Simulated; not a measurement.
Computed with an electronic-structure code on PBE0-D4/def2-TZVP structures; ΔE is electronic, products minus reactants. CCSD(T)/CBS is the MP2 limit (def2-TZVPP, def2-QZVPP) plus CCSD(T) − MP2 in def2-TZVPP, frozen cores. This one scheme is used for every species. DFT in def2-TZVPP. Each species was taken in one conformer, which may not be the lowest.

`[SiH3]O[SiH2]CCl` + CH₃OH → `CO[SiH2]CCl` + silanol  (ligand exchange at the Si–O bond)

`[SiH3]O[SiH2]CCl`:

Z-matrix (Å, degrees):
```
Si
O 1 1.641
H 1 1.484 2 107.6
H 1 1.485 2 110.5 3 119.6
H 1 1.484 2 110.0 3 -119.1
Si 2 1.628 1 144.3 3 -153.7
C 6 1.878 2 110.0 1 -62.3
H 6 1.484 2 110.7 1 57.6
H 6 1.485 2 108.3 1 178.9
Cl 7 1.788 6 108.6 2 58.6
H 7 1.091 6 112.3 2 -60.1
H 7 1.091 6 112.1 2 177.4
```

CH₃OH:

Z-matrix (Å, degrees):
```
C
O 1 1.409
H 1 1.097 2 112.4
H 1 1.090 2 107.0 3 -118.5
H 1 1.097 2 112.4 3 123.0
H 2 0.959 1 108.5 3 -61.6
```

`CO[SiH2]CCl`:

Z-matrix (Å, degrees):
```
C
O 1 1.411
H 1 1.096 2 111.6
H 1 1.092 2 108.2 3 119.5
H 1 1.093 2 110.8 3 -121.0
Si 2 1.634 1 125.6 3 35.5
C 6 1.880 2 112.5 1 78.7
H 6 1.488 2 110.7 1 -41.9
H 6 1.484 2 106.5 1 -163.3
Cl 7 1.789 6 110.0 2 -64.6
H 7 1.091 6 111.9 2 54.7
H 7 1.092 6 111.5 2 176.2
```

`O[SiH3]`:

```xyz
6

O     0.936    0.868    0.110
Si   -0.263   -0.219   -0.198
H     1.209    0.988    1.020
H     0.115   -1.593    0.234
H    -0.470   -0.191   -1.664
H    -1.528    0.147    0.498
```

```json
{"level": "revPBE-D4", "ΔE (kJ/mol)": "17.2"}
{"level": "B97M-V", "ΔE (kJ/mol)": "18.7"}
{"level": "r2SCAN0-D4", "ΔE (kJ/mol)": "20.1"}
{"level": "BHLYP-D4", "ΔE (kJ/mol)": "23.8"}
{"level": "HF/def2-SVP", "ΔE (kJ/mol)": "27.3"}
{"level": "HF/def2-TZVPP", "ΔE (kJ/mol)": "22.9"}
{"level": "MP2/def2-QZVPP", "ΔE (kJ/mol)": "19.1"}
{"level": "SCS-MP2/def2-QZVPP", "ΔE (kJ/mol)": "19.9"}
```

What does CCSD(T)/CBS give? (Estimate.)

The program gave: +20.2 kJ/mol. The listed levels differ from it by -3.0, -1.5, -0.1, 3.6, 7.1, 2.7, -1.1, -0.3 kJ/mol.

Largest T1 diagnostic among the species: 0.011.

Leaving LDA and LC-ωPBE aside and taking each functional with its dispersion term where it has one, the values, not all of them listed here, spread over 7.2 kJ/mol, from PBE-D4 to BHLYP-D4. From BLYP to BHLYP (50 % exact exchange), in def2-TZVPP and without D4, ΔE moves by +5.1 kJ/mol.

CCSD(T)/CBS has its own doubt, a few kJ/mol and more with outer-core shells, so smaller differences from it don't rank the levels.

Wall times of runs on species here (6 to 12 atoms): revPBE-D4/def2-TZVPP single point (4 runs), 0.8 to 2.9 s each on 2 to 4 threads; PBE0-D4/def2-TZVPP single point (4 runs), 1 to 4.6 s each on 2 to 4 threads; LC-wPBE/def2-TZVPP single point (2 runs), 2.6 to 3.5 s each on 4 threads; B97M-V/def2-TZVPP single point (4 runs), 3.5 to 12 s each on 2 to 4 threads; CCSD(T)/def2-QZVPP single point, 87 s on 2 threads; CCSD(T)/def2-TZVPP single point (4 runs), 5.5 s to 4.4 min each on 2 to 4 threads. They ran on Arm Neoverse V1 or Arm Neoverse V2 (where recorded). Some hosts were shared, so the times are rough. The program was a development build.
